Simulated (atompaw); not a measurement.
**Pseudopotential generation for Cu (Z = 29): PAW (atompaw), PBE, scalar-relativistic.**

```
Element                 : copper (Cu)
Generator               : atompaw 4.2.0.5
Type                    : PAW
Functional              : PBE
Relativity              : scalar-relativistic
Frozen core             : [Ar]
Valence charge          : 11
Reference configuration : 3d10 4s1 4p0
Partial waves           : 4s (bound): rc 3.00 bohr; 4s channel at 0.25 Ry: rc 3.00 bohr; 4p (bound, empty): rc 3.00 bohr; 4p channel at 0.25 Ry: rc 3.00 bohr; 3d (bound): rc 1.10 bohr; 3d channel at 0.75 Ry: rc 1.10 bohr
Local potential         : troulliermartins scheme with l = 3 at 0 Ry, radius 2.55 bohr
Core correction         : smooth core density matched at 1.55 bohr
Augmentation charge     : sinc compensation charge, radius 2.45 bohr; PAW radius 3.00 bohr; waves and projectors: custom polynom gramschmidtortho
```

Problem. Is a potential produced?

Solution. No. atompaw 4.2.0.5 stopped with "atompaw: The overlap operator has at least one negative eigenvalue!": the overlap operator built from these waves and projectors is not positive definite.

The atompaw run behind this lasted 6.7 s of wall time on one thread (processor not recorded).
